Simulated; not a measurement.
The gradient vanishes at this geometry of H2S2Si2.

```xyz
6

Si    -1.2424     2.2223    -0.8780
S     -1.4656    -1.1142     0.8231
S      1.8327     0.6274     0.5590
Si    -0.2536     0.4874     0.0513
H     -1.1575    -2.0208    -0.1397
H      2.2864    -0.2021    -0.4156
```
Charge 0, spin multiplicity 1.

### Question
A frequency calculation with PBE/def2-TZVP, restricted follows. What does it show?

### Answer
First-order saddle, 83i cm⁻¹. Modes (cm⁻¹): 83i, 100, 133, 137, 232, 348, 525, 587, 669, 692, 2574, 2575. The lowest imaginary mode moves mainly H6, H5, Si1. Stepping along it and relaxing lowers the energy by 12.0 kcal/mol: it rearranges (formed Si1–S3), and the point group is then C1 (minimum). Another start of this set ends 64.3 kcal/mol lower than the final point (bonds 2 H–Si, 4 S–Si; C2v).
